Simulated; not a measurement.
Reactions of C₄H₉ClGeO, SMILES `CC(C)(C)[O][Ge][Cl]`.

Program: an electronic-structure code. Geometries: PBE0-D4/def2-TZVP. ΔE: electronic, gas phase. CBS: MP2 limit from def2 TZ/QZ plus the TZ coupled-cluster correction, frozen cores. This one scheme is used for every species. DFT in def2-TZVPP. Triplets are unrestricted, without spin–orbit coupling. def2 core potentials past Kr. For Ge, I outer-core shells are correlated without core-valence functions, which leaves a few kJ/mol of doubt a bond. Scalar relativity is left out up to krypton. One conformer a species, not always the lowest.

```
                                                                           reaction  HF/CBS(def2) (kJ/mol)  ωB97X-V (kJ/mol)
                        `CC(C)(C)[O][Ge][Cl]` + HCl → `[Cl][Ge][Cl]` + tert-butanol                    -45               -26
                             `CC(C)(C)[O][Ge][Cl]` + HI → `CI` + `CC(C)[O][Ge][Cl]`                     10                21
`CC(C)(C)[O][Ge][Cl]` + `CC(C)(C)O[Si]O` → `CC(C)(C)[O][Ge][O]C(C)(C)C` + `O[Si]Cl`                     65                56
                      `CC(C)(C)[O][Ge][Cl]` + CH₃OH → `[OH][Ge][Cl]` + `COC(C)(C)C`                    -12               -11
               `CC(C)(C)[O][Ge][Cl]` + silanol → `[SiH3][O][Ge][Cl]` + tert-butanol                    -28               -14
                      `CC(C)(C)[O][Ge][Cl]` + CH₃SH → `C[S][Ge][Cl]` + tert-butanol                     -2                 0
                                 `CC(C)(C)[O][Ge][Cl]` → `[OH][Ge][Cl]` + isobutene                     30                78
                     `CC(C)(C)[O][Ge][Cl]` → `CC(C)[O][Ge][Cl]` + `[CH2]` (triplet)                    296               461
          `CC(C)(C)[O][Ge][Cl]` + tert-butanol → `CC(C)(C)[O][Ge][O]C(C)(C)C` + HCl                     69                55
                         `CC(C)(C)[O][Ge][Cl]` + H–F → `[F][Ge][Cl]` + tert-butanol                    -46               -28
```

Problem. Give the CCSD(T)/CBS values in the same order. (Best estimate.)

Solution. The calculation gave: -24, 19, 51, -7, -12, -7, 68, 453, 49, -15 kJ/mol.

Largest T1 diagnostic: 0.014, for `[OH][Ge][Cl]`.

Wall times of runs on species here (2 to 29 atoms): PBE0-D4/def2-TZVPP single point (21 runs), 0.15 to 13 s each on 2 to 11 threads, plus one NVIDIA H100 GPU for 5 of the runs; wB97X-V/def2-TZVPP single point (21 runs), 0.4 to 14 s each on 2 to 11 threads, plus one NVIDIA H100 GPU for 5 of the runs; PBE0-D4/def2-TZVP relaxation (21 runs), 0.65 to 99 s each on 2 to 11 threads, plus one NVIDIA H100 GPU for 5 of the runs; PBE0-D4/def2-TZVP vibrational analysis (16 runs), 1.2 s to 2.4 min each on 2 to 4 threads, plus one NVIDIA H100 GPU for one of the runs. They ran on various AMD EPYC, Arm Neoverse and Intel Xeon processors (where recorded). Some hosts and some GPUs were shared, and the program was a development build.
